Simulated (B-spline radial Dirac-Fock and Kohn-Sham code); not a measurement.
## The Al-like isoelectronic sequence (13 electrons), Z = 84 to 97

Method: Dirac-Fock (average of configuration) total-energy differences with a finite nucleus, the Breit interaction including its frequency dependence, and self-energy and vacuum-polarisation corrections. Computed with a radial atomic solver. Binding energies in eV, tabulated ground configurations ([Ne] 3s2 3p1 throughout). Electron correlation is not included.

```csv
ion,1s,2p1/2,2p3/2,3s,outermost level,NIST ionisation energy
Po⁷¹⁺,99711.2,22559.5,20060.5,9408.3,8770.8 (3p),9220 ± 60
At⁷²⁺,102486.9,23243.0,20598.4,9690.2,9021.8 (3p),9500 ± 70
Rn⁷³⁺,105311.2,23941.2,21143.8,9977.5,9277.0 (3p),9780 ± 90
Fr⁷⁴⁺,108193.4,24654.5,21696.6,10270.6,9536.4 (3p),10070 ± 90
Ra⁷⁵⁺,111130.3,25383.2,22257.0,10569.6,9800.1 (3p),10360 ± 100
Ac⁷⁶⁺,114126.4,26127.9,22824.9,10874.6,10068.1 (3p),10660 ± 110
Th⁷⁷⁺,?,?,?,?,?,?
Pa⁷⁸⁺,120288.9,27666.4,23983.3,11502.7,10617.3 (3p),11290 ± 120
U⁷⁹⁺,123453.3,28461.0,24573.9,11825.9,10898.6 (3p),11600 ± 140
Np⁸⁰⁺,126692.3,29273.5,25172.1,12156.2,11184.4 (3p),11930 ± 150
Pu⁸¹⁺,129980.6,30103.9,25777.9,12492.4,11474.8 (3p),12260 ± 160
Am⁸²⁺,133341.1,30953.1,26391.4,12835.8,11769.9 (3p),12600 ± 170
Cm⁸³⁺,136774.9,31821.7,27012.4,13186.4,12069.7 (3p),12950 ± 190
Bk⁸⁴⁺,140271.4,32710.0,27641.2,13543.9,12374.3 (3p),13300 ± 200
```

Q: Fill in the row of Th⁷⁷⁺.

A: 1s 117174.2, 2p1/2 26888.7, 2p3/2 23400.3, 3s 11185.4, outermost 10340.5 (3p), NIST 10970 ± 120 eV.

NIST's values are for the lowest levels; a dash marks a value that is missing or belongs to another shell. Their kind here: theoretical. Where a p, d or f shell is open in either ion the computed value averages over both j values and all terms, while the table refers to the lowest levels; that difference holds spin-orbit splitting (largest in heavy or highly charged ions), term energies where several electrons share open shells, and correlation, and it can reach 10 % or more.
